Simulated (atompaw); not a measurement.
## Pseudopotential generation for I: PAW (atompaw), PBE, scalar-relativistic.

The input file (atompaw 4.2.0.5):

```
I 53
GGA-PBE scalarrelativistic loggrid 1500 logderivrange -3 5 201
5 5 4 0 0 0
5 0 1.5
5 1 5.5
0 0 0
c
c
c
c
v
c
c
c
v
c
c
2
1.80 1.45 1.60 1.25
y
-0.4
n
y
0.25
n
y
-0.1
n
custom polynom gramschmidtortho sinc
bessel
1.40
1.80
1.80
1.80
1.80
PWSCFOUT
UPFDX 0.0125d0 UPFXMIN -7.d0 UPFZMESH 53.d0
END
```

Command:

```bash
atompaw < I.input > I.log
```

Output (summary file):

```
[... start of the log left out ...]
 Total energy
   Total                    :   -14232.41283837214178
   Valence                  :     -378.43376742242015

 PAW parameters:
       lmax =            2
         rc =    1.8061973402785454
        irc =         1066
   rc_shape =    1.4518554596766402
    rc_vloc =    1.6123069185728598
    rc_core =    1.2514964770542960
   Vloc: truncated form - Vps(r)=A.sin(qr)/r for r<rc
   Projector type: polynomial pseudization + Gram-Schmidt ortho.
   Sinc^2 compensation charge shape zeroed at   1.4519E+00

 Number of basis functions     5
 No.   n  nodes  l      Energy         Cp coeff         Occ
  1    5    4    0   -0.1306203E+01  0.1000000E+01  0.1500000E+01
  2  999    5    0   -0.4000000E+00  0.1042257E+01  0.0000000E+00
  3    5    3    1   -0.5406555E+00  0.1000000E+01  0.5500000E+01
  4  999    4    1    0.2500000E+00  0.4029633E-03  0.0000000E+00
  5  999    2    2   -0.1000000E+00  0.1000000E+01  0.0000000E+00

 Eigenvalues of overlap operator (in the basis of projectors):
    1       -8.81246598E-02
    2        2.26433861E-01
    3        1.42653041E+00
    4        7.88358193E+00
    5        3.64490180E+03

The overlap operator has at least one negative eigenvalue!
It might be not positive definite...
Program is stopping.
This probably means that your projectors are too similar
or that your PAW basis is incomplete.
Advice: try to change your input parameters (f.i. : reference energies).
```

The run stopped because the overlap operator built from these waves and projectors is not positive definite.

The run took about 2.6 s on one core of a shared server CPU.
